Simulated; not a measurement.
Task: These are the eigenvalues of the occupied orbitals of an atom or ion with whole-number occupations (eV). All-electron calculation, Dirac Kohn-Sham, LB94 model potential, spin-unpolarised, spherical densities, finite nucleus; Fermi nuclear charge, rms radius of each element as measured or else 0.836 A^(1/3) + 0.57 fm. Program: a radial shooting solver on a logarithmic mesh with Libxc functionals.

| orbital | eigenvalue |
|---|---|
| 1s1/2 | -152428.8 |
| 2s1/2 | -34432.58 |
| 2p1/2 | -33622.16 |
| 2p3/2 | -27366.04 |
| 3s1/2 | -12949.47 |
| 3p1/2 | -12600.73 |
| 3p3/2 | -11007.94 |
| 3d3/2 | -10502.91 |
| 3d5/2 | -10186.31 |

Which element is it, and in what charge state? The configuration may be excited. Open shells, if any, fill j = l - 1/2 first.

Result: Z = 101, mendelevium, charge +77: Md77+ in [Ar] 3d6. The list shows which subshells hold electrons but not how many an open one holds; the 1s level, -5601.7 hartree, gives Z - s = 105.8 by -(Z - s)^2/2, which with screening and relativity narrows Z to a few neighbours, and the depths of the outer levels then fix element, charge and occupations together.

Timing: the calculation behind this took 0.07 s of wall time on one thread (processor not recorded).
